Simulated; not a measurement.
Kinetic energies: the exact non-interacting value of the Kohn-Sham orbitals and orbital-free approximations, in hartree. Species: Lr2+ [Rn] 5f14 7s1; Ga2+ [Ar] 3d10 4s1; Rb+ [Kr]; Si2+ [Ne] 3s2. Method: non-relativistic Kohn-Sham, PBE, spin-polarised, spherical densities, point nucleus; computed with a radial shooting solver on a logarithmic mesh with Libxc functionals. Every spin shell is full or empty, so the densities are truly spherical. Functionals are evaluated on that one density, not self-consistently.

functional	Lr2+	Ga2+	Rb+	Si2+
exact	33556.3	1922.35	2937.97	287.939
Thomas-Fermi	32133	1802.0	2767.2	266.17
von Weizsacker	10907	938.79	1349.4	183.04
TF + vW	43039	2740.8	4116.6	449.21
TF + vW/9	33345	1906.3	2917.2	286.51
TF + vW/5	34314	1989.7	3037.1	302.78
LC94	33570	1920.9	2939.5	288.42
revAPBEK	33615	1927.1	2947.9	289.93
Thakkar	33275	1912.1	2923.9	287.96
LKT	38415	2366.3	3571.4	381.35
PG1	37335	2273.9	3438.2	363.95
DePristo-Kress	33491	1919.2	2936.1	288.02
Ernzerhof	33406	1913.6	2927.0	288.51

Timing: 4 timed runs behind this took 0.13 to 0.39 s of wall time each, on one thread (processor not recorded).
